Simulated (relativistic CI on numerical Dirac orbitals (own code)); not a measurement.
Electric-dipole transitions in Rg LVII

Computed by Dirac-Coulomb-Breit CI, KLI orbitals optimised for each configuration, QED by a radiative potential, unscaled Slater integrals (own radial code, finite nucleus).

Configuration list (outside the closed core [Ar] 3d10): 4s2 4p6 4d10 4f9, 4s2 4p6 4d9 4f10, 4s2 4p6 4d8 4f11, 4s2 4p6 4d10 4f8 5s, 4s2 4p5 4d10 4f10, 4s2 4p6 4d10 4f7 5s2, 4s2 4p6 4d10 4f8 5p, 4s2 4p6 4d10 4f8 5d, 4s 4p6 4d10 4f10, 4p6 4d10 4f11, 4s 4p5 4d10 4f11, 4p6 4d10 4f9 5s2. Levels of other configurations are missing.

```
λ vac (Å)                           Lower                           Upper   A (s⁻¹)  E lower (eV)  E upper (eV)
   23.467   4s2 4p6 4d10 4f9 6H°_13/2 [7]  4s2 4p6 4d9 4f10 6G_11/2 [398]  4.89e+12        34.946       563.287
   23.473   4s2 4p6 4d10 4f9 4I°_15/2 [1]  4s2 4p6 4d9 4f10 4H_13/2 [262]  7.65e+12         0.000       528.196
   23.505   4s2 4p6 4d10 4f9 4G°_11/2 [3]   4s2 4p6 4d9 4f10 4F_9/2 [289]  4.76e+12         7.405       534.893
   23.624   4s2 4p6 4d10 4f9 6F°_11/2 [9]   4s2 4p6 4d9 4f10 6D_9/2 [400]  5.59e+12        38.697       563.525
   23.768    4s2 4p6 4d10 4f9 4F°_9/2 [2]   4s2 4p6 4d9 4f10 4D_7/2 [254]  5.82e+12         5.108       526.763
   23.793  4s2 4p6 4d10 4f9 4L°_19/2 [14]  4s2 4p6 4d9 4f10 4K_17/2 [396]  3.41e+12        42.076       563.161
   23.899  4s2 4p6 4d10 4f9 4M°_21/2 [13]  4s2 4p6 4d9 4f10 4L_19/2 [380]  3.64e+12        41.757       560.535
   23.914  4s2 4p6 4d10 4f9 4L°_19/2 [14]  4s2 4p6 4d9 4f10 4L_19/2 [380]  2.03e+12        42.076       560.535
   24.127   4s2 4p6 4d10 4f9 4I°_15/2 [1]  4s2 4p6 4d9 4f10 4I_15/2 [225]  5.57e+12         0.000       513.877
   24.164   4s2 4p6 4d10 4f9 4G°_11/2 [3]  4s2 4p6 4d9 4f10 4G_11/2 [240]  4.07e+12         7.405       520.498
   24.333    4s2 4p6 4d10 4f9 4F°_9/2 [2]   4s2 4p6 4d9 4f10 4F_9/2 [227]  3.34e+12         5.108       514.635
   24.428    4s2 4p6 4d10 4f9 2P°_3/2 [4]   4s2 4p6 4d9 4f10 2D_5/2 [230]  3.57e+12         9.403       516.957
   24.456   4s2 4p6 4d10 4f9 6F°_11/2 [9]  4s2 4p6 4d9 4f10 4G_11/2 [331]  2.35e+12        38.697       545.672
   24.520  4s2 4p6 4d10 4f9 4M°_21/2 [13]  4s2 4p6 4d9 4f10 4M_21/2 [336]  4.33e+12        41.757       547.400
   24.529   4s2 4p6 4d10 4f9 6H°_13/2 [7]  4s2 4p6 4d9 4f10 4H_13/2 [310]  2.94e+12        34.946       540.412
   24.645   4s2 4p6 4d10 4f9 6H°_15/2 [8]  4s2 4p6 4d9 4f10 4I_15/2 [306]  2.32e+12        36.120       539.205
   24.674   4s2 4p6 4d10 4f9 4G°_11/2 [3]  4s2 4p6 4d9 4f10 4H_13/2 [223]  1.19e+12         7.405       509.904
   24.845  4s2 4p6 4d10 4f9 4L°_19/2 [14]  4s2 4p6 4d9 4f10 4L_19/2 [314]  1.96e+12        42.076       541.111
   24.864  4s2 4p6 4d10 4f9 4K°_17/2 [12]  4s2 4p6 4d9 4f10 4K_17/2 [308]  2.08e+12        40.777       539.422
   25.595   4s2 4p6 4d10 4f9 4I°_15/2 [1]  4s2 4p6 4d9 4f10 4K_17/2 [204]  1.20e+12         0.000       484.412
```

Terms are leading LS components. Brackets give the number of a level in order of energy, since labels repeat. The list gives strong lines, with weight on those to low levels, without lines whose two gauges differ by over a factor of 2.5, among the lowest 400 of 9660 levels, so that lines to higher ones, which can be the strongest, are missing. Levels whose partners in the same complex of configurations lie outside the list can be far off, and so can their lines. Rates are taken at the computed energies, electric ones in the length gauge.

At this charge energies of transitions that change n are usually good to better than 1 %, and those within a shell (Δn = 0) to a few per cent.

LS names give the leading component of a level, which can be under half, so a name can repeat, a term be missing and a line seem to break the LS rules.

The calculation behind this took 15 s of wall time on one thread (processor not recorded).
